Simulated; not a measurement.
Reactions of CH9BSiSn (`[SiH3]B[CH2][SnH3]`).

Isolated molecules relaxed with PBE0-D4/def2-TZVP; ΔE leaves out vibrations. CCSD(T)/CBS adds triple-zeta CCSD(T) − MP2 to the extrapolated MP2 energy (def2 sets, frozen cores). This one scheme is used for every species. DFT in def2-TZVPP. Elements past krypton have def2 core potentials. For In, Mg, Sn outer-core shells are correlated without core-valence functions, which leaves a few kJ/mol of doubt a bond. One conformer a species, not always the lowest.

```json
{"reaction": "`[SiH3]B[CH2][SnH3]` + `[SiH3]S` → `[SiH3]BCS[SiH3]` + `[SnH4]`", "CCSD(T)/CBS(def2) (kcal/mol)": "19.8"}
{"reaction": "`[SiH3]B[CH2][SnH3]` + `OCF` → `FCOB[SiH3]` + `[CH3][SnH3]`", "CCSD(T)/CBS(def2) (kcal/mol)": "-19.7"}
{"reaction": "`[SiH3]B[CH2][SnH3]` + `[NH2][Mg][OH]` → `[NH2][Mg][O][SiH3]` + `B[CH2][SnH3]`", "CCSD(T)/CBS(def2) (kcal/mol)": "?"}
{"reaction": "`[SiH3]B[CH2][SnH3]` + H–F → `[F][SnH3]` + `CB[SiH3]`", "CCSD(T)/CBS(def2) (kcal/mol)": "-5.9"}
{"reaction": "`[SiH3]B[CH2][SnH3]` + `C[NH][InH2]` → `C[NH][SnH3]` + `[SiH3]B[CH2][InH2]`", "CCSD(T)/CBS(def2) (kcal/mol)": "1.5"}
{"reaction": "`[SiH3]B[CH2][SnH3]` + `OC(F)(F)F` → `F[C](F)(F)[SnH3]` + `OCB[SiH3]`", "CCSD(T)/CBS(def2) (kcal/mol)": "35.0"}
{"reaction": "`[SiH3]B[CH2][SnH3]` + `C=CF` → `C=C(F)B[SiH3]` + `[CH3][SnH3]`", "CCSD(T)/CBS(def2) (kcal/mol)": "3.5"}
{"reaction": "`[SiH3]B[CH2][SnH3]` + HCl → `[SiH3]BCl` + `[CH3][SnH3]`", "CCSD(T)/CBS(def2) (kcal/mol)": "?"}
{"reaction": "`[SiH3]B[CH2][SnH3]` + `CB(N)[SiH2]Cl` → `ClB[CH2][SnH3]` + `CB(N)[SiH2][SiH3]`", "CCSD(T)/CBS(def2) (kcal/mol)": "-4.6"}
{"reaction": "`[SiH3]B[CH2][SnH3]` + `CC(=N)[SiH3]` → `C/C([SiH3])=N\\[SiH3]` + `B[CH2][SnH3]`", "CCSD(T)/CBS(def2) (kcal/mol)": "?"}
```

(1) Fill in the missing values. (Best estimate.)

Largest T1 diagnostic: 0.016, for `C[NH][InH2]`.

Answers

(1) Computed: `[SiH3]B[CH2][SnH3]` + `[NH2][Mg][OH]` → `[NH2][Mg][O][SiH3]` + `B[CH2][SnH3]`: -32.1 kcal/mol; `[SiH3]B[CH2][SnH3]` + HCl → `[SiH3]BCl` + `[CH3][SnH3]`: -11.9 kcal/mol; `[SiH3]B[CH2][SnH3]` + `CC(=N)[SiH3]` → `C/C([SiH3])=N\[SiH3]` + `B[CH2][SnH3]`: -8.0 kcal/mol.

Wall-clock times of runs on species here (2 to 15 atoms): PBE0-D4/def2-TZVPP single point (28 runs), 0.15 to 6 s each on 2 to 4 threads; PBE0-D4/def2-TZVP relaxation (28 runs), 0.65 s to 2.1 min each on 2 to 4 threads; PBE0-D4/def2-TZVP vibrational analysis (23 runs), 1.2 s to 4.7 min each on 2 to 4 threads; CCSD(T)/def2-TZVPP single point (28 runs), 0.25 s to 17 min each on 2 to 4 threads, plus one NVIDIA H100 GPU for one of the runs. They ran on various AMD EPYC, Arm Neoverse and Intel Xeon processors (where recorded). Some hosts and some GPUs were shared with other jobs. The program was a development build.
